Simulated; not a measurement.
Gas-phase electronic energies from the program, PBE0-D4/def2-TZVP geometries. CBS: MP2 limit from def2 TZ/QZ plus the TZ coupled-cluster correction, frozen cores. This one scheme is used for every species. Functionals use def2-TZVPP. Elements past krypton have def2 core potentials. For Sn outer-core shells are correlated without core-valence functions, which leaves a few kJ/mol of doubt a bond. Each species was taken in one conformer, which may not be the lowest.

Reaction (ligand exchange at the Sn–C bond): `C[CH2][Sn][Cl]` + CH₃SH → `C[S][Sn][Cl]` + `CC`

`C[CH2][Sn][Cl]`:

Z-matrix (Å, degrees):
```
C
C 1 1.524
H 1 1.092 2 111.2
H 1 1.094 2 111.6 3 120.1
H 1 1.094 2 112.0 3 -120.2
Sn 2 2.191 1 114.1 3 58.0
H 2 1.095 1 111.3 3 -179.6
H 2 1.097 1 110.4 3 -60.9
Cl 6 2.384 2 94.2 1 -57.2
```

CH₃SH:

```xyz
6

C     0.206    0.443    0.050
S     0.189   -1.363    0.027
H    -0.064    0.858   -0.920
H     1.231    0.734    0.280
H    -0.449    0.839    0.825
H    -1.112   -1.513   -0.262
```

`C[S][Sn][Cl]`:

Z-matrix (Å, degrees):
```
C
S 1 1.812
H 1 1.089 2 111.2
H 1 1.090 2 108.4 3 120.7
H 1 1.090 2 108.3 3 -120.7
Sn 2 2.411 1 109.9 3 -0.6
Cl 6 2.385 2 99.4 1 0.0
```

`CC`:

Cartesian coordinates in Å:
```
C -0.417 -0.586 -0.243
C 0.417 0.586 0.243
H -1.251 -0.790 0.434
H -0.839 -0.392 -1.232
H 0.179 -1.499 -0.313
H 1.251 0.790 -0.434
H 0.839 0.392 1.232
H -0.179 1.499 0.313
```

```json
{"level": "revPBE-D4", "ΔE (kJ/mol)": "-146.4"}
{"level": "PBE-QIDH", "ΔE (kJ/mol)": "-140.4"}
{"level": "revPBE", "ΔE (kJ/mol)": "-147.4"}
{"level": "r2SCAN", "ΔE (kJ/mol)": "-150.0"}
{"level": "CAM-B3LYP", "ΔE (kJ/mol)": "-140.1"}
{"level": "MP2/def2-SVP", "ΔE (kJ/mol)": "-142.1"}
{"level": "CCSD/def2-TZVPP", "ΔE (kJ/mol)": "-129.3"}
{"level": "MP2/CBS(def2)", "ΔE (kJ/mol)": "-143.5"}
```

(1) What does CCSD(T)/CBS give? (An estimate is asked.)

Largest T1 diagnostic among the species: 0.015.

## Answers

(1) The program gave: -138.4 kJ/mol. The listed levels differ from it by -8.0, -2.0, -9.0, -11.6, -1.7, -3.7, 9.1, -5.1 kJ/mol.

From BLYP to BHLYP (50 % exact exchange), in def2-TZVPP and without D4, ΔE moves by +7.6 kJ/mol. Leaving LDA and LC-ωPBE aside and taking each functional with its dispersion term where it has one, the values, not all of them listed here, spread over 15.7 kJ/mol, from BLYP-D4 to ωB97X-V.

CCSD(T)/CBS has its own doubt, a few kJ/mol and more with outer-core shells, so smaller differences from it don't rank the levels.

Wall times of runs on species here (6 to 9 atoms): BLYP-D4/def2-TZVPP single point (4 runs), 0.3 to 3.8 s each on 2 to 4 threads; PBE-D4/def2-TZVPP single point (4 runs), 0.4 to 5 s each on 2 to 4 threads; CCSD(T)/def2-SVP single point (4 runs), 0.2 to 10 s each on 2 to 4 threads; LC-wPBE/def2-TZVPP single point (3 runs), 0.4 to 6.5 s each on 2 to 4 threads; CCSD(T)/def2-TZVPP single point (4 runs), 1.4 s to 2.1 min each on 2 to 4 threads, plus one NVIDIA H100 GPU for one of the runs; PBE0-D4/def2-TZVP vibrational analysis (3 runs), 7.5 s to 1.9 min each on 2 to 4 threads. They ran on Arm Neoverse V1 or Intel Xeon 6975P-C (where recorded). Some hosts and some GPUs were shared, so the times are rough. The program was a development build.
